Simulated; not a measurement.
The numbers below are computed, except where a source is named.
Coulomb parameter of the 6d shell of the hassium ion Hs+ in the model configuration [Rn] 5f14 6d5.5 7s1.5, as a second difference U = [E(n + 0.5) + E(n - 0.5) - 2 E(n)] / (0.5)^2 with all orbitals relaxed. "Bare": the charge of the atom changes with n. "Screened": the 7s shell takes up the change at fixed total charge, which measures U(6d,6d) + U(7s,7s) - 2 U(6d,7s). Level of theory: Dirac Kohn-Sham, PBE, spin-unpolarised, spherical densities, finite nucleus; open shells are shared between the two j in proportion to 2j + 1; Fermi nuclear charge, rms radius 5.97 fm (estimated from 0.836 A^(1/3) + 0.57 fm) (a radial shooting solver on a logarithmic mesh with Libxc functionals).

case,configuration,E - E(n) (eV)
start,[Rn] 5f14 6d5.5 7s1.5,0.000
bare +0.5,[Rn] 5f14 6d6 7s1.5,-5.659
bare -0.5,[Rn] 5f14 6d5 7s1.5,8.025
screened +0.5,[Rn] 5f14 6d6 7s1,0.909
screened -0.5,[Rn] 5f14 6d5 7s2,-0.809

U(bare) = 9.465 eV, U(screened by 7s) = 0.401 eV.

Time and hardware: 5 timed runs behind this took 0.17 to 0.19 s of wall time each (median 0.18 s), on one thread (processor not recorded).
